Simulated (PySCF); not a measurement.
**How methods differ on the ionisation energy of Ac⁶⁰⁺**

Ac⁶⁰⁺ [Ar] 3d10 4s1 [4s1/2^1, M_J = 1/2] → Ac⁶¹⁺ [Ar] 3d10, as a difference of total energies. Calculation: PySCF 2.14, in an uncontracted even-tempered set (16 s from 11 bohr⁻², ratio 2.8; 13 p from 14 bohr⁻², ratio 2.8; 8 d from 24 bohr⁻², ratio 2.8; 4 f from 53 bohr⁻², ratio 3); the two-component X2C-1e Hamiltonian. Correlated levels: [Ne] frozen; the 72 highest virtual spinors dropped. "Screened" scales the spin-orbit matrix elements by Boettger's factors to mimic the two-electron term; Breit and QED terms are absent.

```tsv
method	ionisation energy (eV)
GHF (spin-free)	4156.7
GMP2 (spin-free)	4158.0
GHF (screened spin-orbit)	4155.6
GMP2 (screened spin-orbit)	4156.9
```

Breit and QED terms and the two-electron picture change are absent.

For comparison: 4175 ± 4 eV (semi-empirical (NIST evaluation); NIST Atomic Spectra Database, ionization energies).
